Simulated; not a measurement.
Ba III, 54 electrons, occupied as [Kr] 4d10 5s2 5p5 5d1 (not the ground configuration).

Method: Dirac Kohn-Sham, PBE, spin-unpolarised, spherical densities, finite nucleus; open shells fill j = l - 1/2 first; Fermi nuclear charge, rms radius 4.8378 fm; computed with a radial shooting solver on a logarithmic mesh with Libxc functionals.

Energy parts (eV):
total: -221440.39
kinetic: 236373.18
electron-nucleus: -537715.14
Hartree: 85283.09
exchange-correlation: -5381.52

Orbitals (lengths in bohr, moments of r in powers of bohr; r(max) is where P^2 peaks; r(90%) holds 90 % of the orbital's charge):
orbital,occ.,eigenvalue (eV),<r^2>,r(max),r(90%),small-component weight
1s1/2,2,-37241.80,0.0008885,0.01642,0.0461,4.28e-02
2s1/2,2,-5897.267,0.01415,0.09302,0.170,9.24e-03
2p1/2,2,-5556.153,0.01041,0.07107,0.151,9.27e-03
2p3/2,4,-5174.411,0.01168,0.07614,0.159,8.75e-03
3s1/2,2,-1257.034,0.09731,0.2665,0.429,2.79e-03
3p1/2,2,-1113.826,0.09211,0.2531,0.423,2.73e-03
3p3/2,4,-1040.036,0.09985,0.2642,0.440,2.59e-03
3d3/2,4,-788.7448,0.08260,0.2133,0.415,2.47e-03
3d5/2,6,-773.0157,0.08482,0.2165,0.420,2.43e-03
4s1/2,2,-258.9298,0.5124,0.6254,0.969,8.41e-04
4p1/2,2,-206.8566,0.5522,0.6375,1.01,7.77e-04
4p3/2,4,-191.4685,0.5958,0.6615,1.05,7.32e-04
4d3/2,4,-106.3858,0.7316,0.6908,1.20,5.91e-04
4d5/2,6,-103.7661,0.7498,0.6988,1.21,5.79e-04
5s1/2,2,-47.9436,2.945,1.465,2.32,1.82e-04
5p1/2,2,-34.1673,3.737,1.611,2.64,1.44e-04
5p3/2,3,-31.9738,4.052,1.676,2.75,1.34e-04
5d3/2,1,-14.1744,8.396,2.235,4.08,6.69e-05
5d5/2,0,-13.9670,8.608,2.264,4.13,6.53e-05
6s1/2,0,-13.1012,16.73,3.558,5.50,3.76e-05
4f5/2,0,-12.7012,2.574,0.8122,2.46,2.42e-04
4f7/2,0,-12.5077,2.639,0.8181,2.49,2.38e-04
6p1/2,0,-9.9380,22.86,4.164,6.44,2.84e-05
6p3/2,0,-9.5814,24.29,4.309,6.63,2.70e-05

The highest occupied level is 5d3/2 at -14.174 eV. The electron density at the nucleus is 3.228e+05 e/bohr^3. The density falls to 0.001 e/bohr^3 at r = 4.00 bohr.

Run time: the run behind this took 0.17 s (wall time) on one thread (processor not recorded).
